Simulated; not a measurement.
All-electron atom: Cm IV in [Rn] 5f7. Method: scalar-relativistic Kohn-Sham, PBE, spin-unpolarised, spherical densities, point nucleus; computed with a radial shooting solver on a logarithmic mesh with Libxc functionals.

Radial electron density D(r) = 4 pi r^2 rho(r):

```
   r/bohr * D(r) (the largest magnitude, 189, reaches the edge; | marks zero)
0.0008092 |     *
 0.001079 |        *
 0.001451 |            *
 0.001951 |                 *
 0.002602 |                      *
 0.003498 |                             *
 0.004666 |                                   *
 0.006273 |                                       *
 0.008367 |                                        *
  0.01125 |                                      *
  0.01512 |                                   *
  0.02017 |                                     *
  0.02712 |                                              *
  0.03617 |                                                      *
  0.04863 |                                                    *
  0.06486 |                                            *
   0.0872 |                                               *
   0.1172 |                                                     *
   0.1564 |                                        *
   0.2102 |                                 *
   0.2804 |                                       *
    0.377 |                         *
   0.5028 |             *
    0.676 |            *
   0.9089 |       *
    1.212 |    *
     1.63 |  *
    2.174 |*
    2.923 *
    3.898 *
    5.241 *
```

D(r) has 4 maxima, at r = 0.00785, 0.0398, 0.112, 0.274 bohr, and minima at 0.0161, 0.0703, 0.196 bohr, inside which lie 1.83, 10.79, 30.16 electrons.

The calculation behind this took 0.21 s on one thread (processor not recorded).
